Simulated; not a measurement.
A set of 12 reactions (substitution), with CCSD(T)/CBS values in kJ/mol:

```
                                                                                                                                                     reaction     ΔE
                                                                                                          `C/N=C(\C)S` + `B[SiH2]O` → `B[SiH2]OC` + `CC(=N)S`   22.4
                                                                                                                            `C=CCCCC` + H₂S → `C=CCCS` + `CC`   11.4
                                                                                  `FC[CH2][GeH2][F]` + `O[SiH2][SiH3]` → `FCO[SiH2][SiH3]` + `[CH3][GeH2][F]`   15.5
`CC1=CC(C(F)(F)F)=[O+][Ti-]([OH])([OH])([F])[O]1` + `[OH][Ti]([OH])([F])[Cl]` → `CC1=CC(C(F)(F)F)=[O+][Ti-]([OH])([F])([Cl])[O]1` + `[OH][Ti]([OH])([OH])[F]`    4.5
                                                                                                      `[SiH3]C([SiH3])[TeH]` + H–F → `FC([SiH3])[TeH]` + SiH₄  129.6
                                                                                             `O=C[O][SnH3]` + `C1N[SiH2]O1` → `O=CN1CO[SiH2]1` + `[OH][SnH3]`   16.1
                                                                                                           `C[O][Sn][O]C` + `C=CS` → `C=CSC` + `C[O][Sn][OH]`  -61.7
                                                                                                   `C[SiH]1OB1O` + `OC[SiH2]F` → `COC[SiH2]F` + `OB1O[SiH2]1`   94.9
                                                                                                                        `CC#CC[SiH3]` + H–F → `CC#CCF` + SiH₄   96.5
                                                                                     `C=C[CH2][GeH]([F])[F]` + `OC(F)(F)F` → `C=CCOC(F)(F)F` + `[F][GeH2][F]`   88.7
                                                                                               `C[O][InH][Cl]` + `CN[SiH3]` → `CN(C)[SiH3]` + `[OH][InH][Cl]`  -33.7
                                                                                                                      `CSSCF` + `OC(F)F` → `FCOC(F)F` + `CSS`   30.9
```

Program: an electronic-structure code. Geometries: PBE0-D4/def2-TZVP. ΔE: electronic, gas phase. CCSD(T)/CBS adds triple-zeta CCSD(T) − MP2 to the extrapolated MP2 energy (def2 sets, frozen cores). This one scheme is used for every species. Functionals use def2-TZVPP. B3LYP here is the variant with VWN-RPA as its local correlation; programs differ in this. def2 core potentials past Kr. For Ge, In, Sn, Te, Ti outer-core shells are correlated without core-valence functions, which leaves a few kJ/mol of doubt a bond. Scalar relativity is left out up to krypton. Each species was taken in one conformer, which may not be the lowest.

Q: Give the mean, mean absolute and largest difference (level minus CCSD(T)/CBS, kJ/mol) for: r2SCAN-D4, PBE0-D4, ωB97X-V, ωB97M-V, PBE, PBE0, B3LYP, SCS-MP2/def2-TZVPP, CCSD/def2-TZVPP, MP2/def2-QZVPP, SCS-MP2/def2-QZVPP, HF/CBS(def2), MP2/CBS(def2), CCSD/CBS(def2). (An estimate is asked.)

A: The calculation gave: 
| level | mean | mean absolute | largest |
| --- | --- | --- | --- |
| r2SCAN-D4 | -4.2 | 4.8 | -22.5 |
| PBE0-D4 | -2.4 | 3.0 | -11.8 |
| ωB97X-V | -5.3 | 6.7 | -22.9 |
| ωB97M-V | -3.3 | 4.1 | -16.1 |
| PBE | -5.3 | 6.8 | -33.8 |
| PBE0 | -3.6 | 4.1 | -20.9 |
| B3LYP | -7.9 | 10.5 | -41.8 |
| SCS-MP2/def2-TZVPP | -2.2 | 2.5 | -6.2 |
| CCSD/def2-TZVPP | -2.8 | 4.3 | -9.1 |
| MP2/def2-QZVPP | 2.9 | 5.3 | 15.4 |
| SCS-MP2/def2-QZVPP | -0.9 | 1.1 | -3.5 |
| HF/CBS(def2) | -10.1 | 14.1 | -33.9 |
| MP2/CBS(def2) | 3.8 | 6.7 | 17.9 |
| CCSD/CBS(def2) | -0.7 | 1.3 | -3.0 |

The largest T1 diagnostic in the set is 0.024, for `[OH][Ti]([OH])([F])[Cl]` (customary mark 0.02).

CCSD(T)/CBS is a level of theory with its own doubt, and the functionals carry their triple-zeta basis error, so these figures describe this set and don't rank the functionals.

Wall-clock times of runs on species here (2 to 20 atoms): PBE0-D4/def2-TZVPP single point (46 runs), 0.15 to 11 s each on 2 to 11 threads, plus one NVIDIA H100 GPU for 5 of the runs; wB97X-V/def2-TZVPP single point (46 runs), 0.4 to 13 s each on 2 to 11 threads, plus one NVIDIA H100 GPU for 5 of the runs; wB97M-V/def2-TZVPP single point (46 runs), 0.55 to 18 s each on 2 to 11 threads, plus one NVIDIA H100 GPU for 5 of the runs; MP2/def2-QZVPP single point (39 runs), 5.5 to 76 s each on 2 to 11 threads, plus one NVIDIA H100 GPU for 5 of the runs; CCSD(T)/def2-QZVPP single point (7 runs), 0.75 s to 5.6 min each on 2 to 4 threads, plus one NVIDIA H100 GPU for one of the runs; PBE0-D4/def2-TZVP vibrational analysis (33 runs), 1.2 s to 4.5 min each on 2 to 4 threads, plus one NVIDIA H100 GPU for one of the runs. They ran on various AMD EPYC, Arm Neoverse and Intel Xeon processors (where recorded). Some hosts and some GPUs were shared with other jobs. The program was a development build.
